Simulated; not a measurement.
## A barrier at the coupled-cluster level

Start structure (CH7AlO3, singlet), relaxed at PBE0-D4/def2-TZVP:

| atom | x (Å) | y (Å) | z (Å) |
| --- | --- | --- | --- |
| Al1 | -0.6662 | 0.4579 | 0.2667 |
| O2 | -0.1483 | -1.1354 | 0.1961 |
| C3 | 0.5342 | -1.8837 | -0.7657 |
| O4 | -1.5224 | 0.9133 | 1.6520 |
| O5 | -0.4491 | 1.4300 | -1.1063 |
| H6 | 1.3123 | 1.0766 | 1.4750 |
| H7 | 1.4731 | 1.3682 | 0.8002 |
| H8 | 0.6769 | -1.3353 | -1.7047 |
| H9 | 1.5216 | -2.1757 | -0.3900 |
| H10 | -0.0217 | -2.8004 | -0.9900 |
| H11 | -1.9111 | 1.7745 | 1.7837 |
| H12 | -0.7993 | 2.3104 | -1.2171 |

The step: CH₅AlO₃ ([CH3][O][Al]([OH])[OH]) + H₂ → AlH₃O₂ ([OH][AlH][OH]) + CH₄O ([CH3][OH]) (still joined by a long Al–O bond); bonds formed: Al1–H7, O2–H6; bonds broken: H6–H7; bonds weakened to dative contacts: Al1–O2. Computed with an electronic-structure code (basis: def2-TZVPP and def2-QZVPP); correlated methods freeze the cores. Extrapolation: Hartree–Fock as exp(−7.88 √X), correlation as X^−2.97. Energies below are by CCSD(T) at an estimated basis limit (MP2 extrapolated from triple and quadruple zeta, plus CCSD(T) − MP2 in triple zeta).

(1) What are the electronic barrier and the energy of the step, from the start structure to the end structure? (An estimate is asked for; the value comes from the calculation.)

No T1 diagnostic of these runs exceeds 0.013.

Answers

(1) The calculation gives: Barrier 1.005 eV; step energy 0.110 eV (uphill); reverse barrier, their difference, 0.895 eV. Barrier and step energy count from the start structure, the reverse barrier from the end structure.

The saddle point: One imaginary mode of 1176i cm⁻¹.
```json
{"pair": "Al1–H7", "start (Å)": "2.39", "saddle (Å)": "1.77", "end (Å)": "1.58"}
{"pair": "O2–H6", "start (Å)": "2.94", "saddle (Å)": "1.23", "end (Å)": "0.97"}
{"pair": "Al1–O2", "start (Å)": "1.68", "saddle (Å)": "1.82", "end (Å)": "1.96"}
{"pair": "H6–H7", "start (Å)": "0.75", "saddle (Å)": "1.06", "end (Å)": "3.39"}
```

Zero-point energy (harmonic, PBE0-D4): ZPE is 2.244 eV at the start and 2.280 eV at the saddle, so the barrier goes from 1.005 to 1.042 eV.

Labels in which every atom is bracketed show which atoms are joined, not bond orders.

For scale, one of the runs: CCSD(T)/def2-TZVPP, 264 basis functions, launched by `dft run in.yaml --threads 8 --pin off --events-out ev --progress --plain --max-ram 19148MiB`. Hardware: 8 CPU threads of an Arm Neoverse V2, shared host. Wall time 100 s; peak host memory 6.7 GiB.
